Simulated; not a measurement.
# Nudged elastic band run: BBrF2H2

Input:

```yaml
crystal:
  periodic: [false, false, false]
  atoms:
    - { symbol: B, position_ang: [0.01265, -0.3547, -0.081697] }
    - { symbol: F, position_ang: [0.058539, -0.485681, 1.243954] }
    - { symbol: F, position_ang: [1.151169, -0.454986, -0.746863] }
    - { symbol: H, position_ang: [-1.040124, -0.185411, -0.652355] }
    - { symbol: Br, position_ang: [0.051438, 2.967069, 1.131024] }
    - { symbol: H, position_ang: [0.034129, 1.796309, 1.963238] }
basis:
  gaussian: { orbitals: def2-SVP }
hamiltonian:
  xc: pbe
neb:
  order_check: false
  images: 5
  f_tol: 0.05
  max_iterations: 60
  spring: 50.0
  final_atoms:
    - { symbol: B, position_ang: [0.01315257, 0.43861329, -0.18098739] }
    - { symbol: F, position_ang: [0.00073904, -0.14841362, 1.76753364] }
    - { symbol: F, position_ang: [1.15577737, -0.11712399, -0.55317364] }
    - { symbol: H, position_ang: [-1.05708823, -0.02663737, -0.4955954] }
    - { symbol: Br, position_ang: [0.08010631, 2.36563074, 0.30478065] }
    - { symbol: H, position_ang: [0.07511395, 0.77053095, 2.01474314] }
  initial_path:
    images:
      - { positions_ang: [[0.01265, -0.3547, -0.081697], [0.058539, -0.485681, 1.243954], [1.151169, -0.454986, -0.746863], [-1.040124, -0.185411, -0.652355], [0.051438, 2.967069, 1.131024], [0.034129, 1.796309, 1.963238]] }
      - { positions_ang: [[0.00700586, -0.2394877, -0.05078223], [0.03695963, -0.31560035, 1.38953856], [1.14728926, -0.3141296, -0.71367653], [-1.03810222, -0.12759707, -0.62996912], [0.07407614, 2.71885753, 0.98878295], [0.04057233, 1.5605572, 1.87340738]] }
      - { positions_ang: [[0.00136173, -0.1242754, -0.01986747], [0.01538026, -0.1455197, 1.53512311], [1.14340951, -0.17327321, -0.68049007], [-1.03608044, -0.06978315, -0.60758323], [0.09671429, 2.47064606, 0.8465419], [0.04701566, 1.3248054, 1.78357675]] }
      - { positions_ang: [[-0.00428241, -0.0090631, 0.0110473], [-0.00619911, 0.02456094, 1.68070767], [1.13952977, -0.03241681, -0.6473036], [-1.03405866, -0.01196922, -0.58519735], [0.11935243, 2.22243459, 0.70430085], [0.05345899, 1.0890536, 1.69374613]] }
      - { positions_ang: [[0.00152925, 0.14016236, -0.05296426], [-0.00388639, -0.03309724, 1.70964966], [1.14494563, -0.06065254, -0.61592695], [-1.04173519, -0.01685861, -0.55533003], [0.10627039, 2.27016664, 0.57112745], [0.06067731, 0.98287938, 1.80074513]] }
      - { positions_ang: [[0.00734091, 0.28938783, -0.11697583], [-0.00157368, -0.09075543, 1.73859165], [1.1503615, -0.08888826, -0.58455029], [-1.04941171, -0.02174799, -0.52546271], [0.09318835, 2.31789869, 0.43795405], [0.06789563, 0.87670517, 1.90774414]] }
      - { positions_ang: [[0.01315257, 0.43861329, -0.18098739], [0.00073904, -0.14841362, 1.76753364], [1.15577737, -0.11712399, -0.55317364], [-1.05708823, -0.02663737, -0.4955954], [0.08010631, 2.36563074, 0.30478065], [0.07511395, 0.77053095, 2.01474314]] }
```

Run as:

```bash
$ dft run input.yaml --threads 2 --pin off --max-ram 3072MiB --backend cpu --events-out ev --progress --plain --runs-dir out
```

Output, in part (warnings, iteration lines, the closing report on the highest movable image, with atoms numbered from 0):

```
NEB end point (image 0): max|allowed force component| = 6.927e-3 eV/Å (the criterion of neb.relax_end_points is 1.000e-2)
NEB end point (image 6): max|allowed force component| = 2.706e-2 eV/Å (the criterion of neb.relax_end_points is 1.000e-2)
NEB iter   1: max|band force component| = 7.040e0 eV/Å  barrier→ = 2.2262 eV  barrier← = 1.4528 eV  Δτ_max = 0.1897 Å  (172 SCF iters)
NEB iter   2: max|band force component| = 5.721e0 eV/Å  barrier→ = 1.4156 eV  barrier← = 0.6422 eV  Δτ_max = 0.2000 Å  (148 SCF iters)
NEB iter   3: max|band force component| = 2.258e0 eV/Å  barrier→ = 0.9637 eV  barrier← = 0.1903 eV  Δτ_max = 0.1243 Å  (147 SCF iters)
NEB iter   4: max|band force component| = 1.554e0 eV/Å  barrier→ = 0.9283 eV  barrier← = 0.1548 eV  Δτ_max = 0.2000 Å  (137 SCF iters)
NEB iter   5: max|band force component| = 1.518e0 eV/Å  barrier→ = 0.8571 eV  barrier← = 0.0837 eV  Δτ_max = 0.1685 Å  (146 SCF iters)
NEB iter   6: max|band force component| = 5.676e-1 eV/Å  barrier→ = 0.8874 eV  barrier← = 0.1139 eV  CI = image 4  Δτ_max = 0.0573 Å  (143 SCF iters)
NEB iter   7: max|band force component| = 3.288e-1 eV/Å  barrier→ = 0.9072 eV  barrier← = 0.1337 eV  CI = image 4  Δτ_max = 0.0564 Å  (131 SCF iters)
NEB iter   8: max|band force component| = 1.910e-1 eV/Å  barrier→ = 0.9079 eV  barrier← = 0.1344 eV  CI = image 4  Δτ_max = 0.1988 Å  (129 SCF iters)
NEB iter   9: max|band force component| = 2.306e0 eV/Å  barrier→ = 0.9063 eV  barrier← = 0.1329 eV  CI = image 4  Δτ_max = 0.1006 Å  (145 SCF iters)
NEB iter  10: max|band force component| = 1.478e0 eV/Å  barrier→ = 0.9059 eV  barrier← = 0.1325 eV  CI = image 4  Δτ_max = 0.1393 Å  (138 SCF iters)
NEB iter  11: max|band force component| = 2.479e0 eV/Å  barrier→ = 0.9058 eV  barrier← = 0.1324 eV  CI = image 4  Δτ_max = 0.0738 Å  (134 SCF iters)
NEB iter  12: max|band force component| = 1.065e0 eV/Å  barrier→ = 0.9058 eV  barrier← = 0.1324 eV  CI = image 4  Δτ_max = 0.0726 Å  (117 SCF iters)
NEB iter  13: max|band force component| = 3.748e-1 eV/Å  barrier→ = 0.9058 eV  barrier← = 0.1324 eV  CI = image 4  Δτ_max = 0.1389 Å  (113 SCF iters)
NEB iter  14: max|band force component| = 1.499e0 eV/Å  barrier→ = 0.9058 eV  barrier← = 0.1324 eV  CI = image 4  Δτ_max = 0.0671 Å  (113 SCF iters)
NEB iter  15: max|band force component| = 6.941e-1 eV/Å  barrier→ = 0.9058 eV  barrier← = 0.1324 eV  CI = image 4  Δτ_max = 0.1376 Å  (104 SCF iters)
NEB iter  16: max|band force component| = 2.499e-1 eV/Å  barrier→ = 0.9058 eV  barrier← = 0.1324 eV  CI = image 4  Δτ_max = 0.0802 Å  (111 SCF iters)
NEB iter  17: max|band force component| = 6.915e-2 eV/Å  barrier→ = 0.9058 eV  barrier← = 0.1324 eV  CI = image 4  Δτ_max = 0.0114 Å  (104 SCF iters)
NEB iter  18: max|band force component| = 1.449e-2 eV/Å  barrier→ = 0.9058 eV  barrier← = 0.1324 eV  CI = image 4  Δτ_max = 0.0000 Å  (216 SCF iters)
Total energy: -76160.95489305 eV, -2798.8634685703 hartree
Atom 0 at     0.010376     0.229887     0.013994 Å, force     0.000009    -0.000008    -0.000001 eV/Å
Atom 1 at     0.029155    -0.136327     1.551475 Å, force     0.000000     0.000000     0.000000 eV/Å
Atom 2 at     1.159784    -0.153173    -0.531544 Å, force    -0.000001     0.000004    -0.000001 eV/Å
Atom 3 at    -1.062257    -0.014488    -0.484405 Å, force    -0.000008     0.000001     0.000002 eV/Å
Atom 4 at     0.062711     2.353974     0.604553 Å, force     0.000000     0.000000     0.000003 eV/Å
Atom 5 at     0.068030     1.002727     1.703229 Å, force    -0.000000     0.000003    -0.000002 eV/Å
Dipole moment:    -0.103937     0.030098     0.196049 e Å
```

The run converged. Another band between the same ends (5 images) ends at a top of the same energy, where a vibrational analysis finds 1 clearly imaginary mode. The orbitals stay closed-shell, which can raise the energy where a bond breaks towards radicals; this wasn't checked here.

Final band (atoms are numbered from 1 in the order of the input):

| image | path coordinate (Å) | energy (kJ/mol) | B1–F2 (Å) | Br5–H6 (Å) | B1–Br5 (Å) |
| --- | --- | --- | --- | --- | --- |
| 0 | 0.00 | 0.0 | 1.33 | 1.44 | 3.54 |
| 1 | 0.40 | 1.6 | 1.34 | 1.44 | 3.22 |
| 2 | 0.80 | 11.9 | 1.35 | 1.44 | 2.86 |
| 3 | 1.19 | 49.0 | 1.41 | 1.50 | 2.48 |
| 4 | 1.59 | 87.4 | 1.58 | 1.74 | 2.21 |
| 5 | 1.90 | 78.3 | 1.79 | 2.03 | 2.06 |
| 6 | 2.21 | 74.6 | 2.04 | 2.34 | 1.99 |

Time of the run: 99 s on 2 threads of Arm Neoverse V1, with other jobs on the host, peak memory 0.12 GiB.
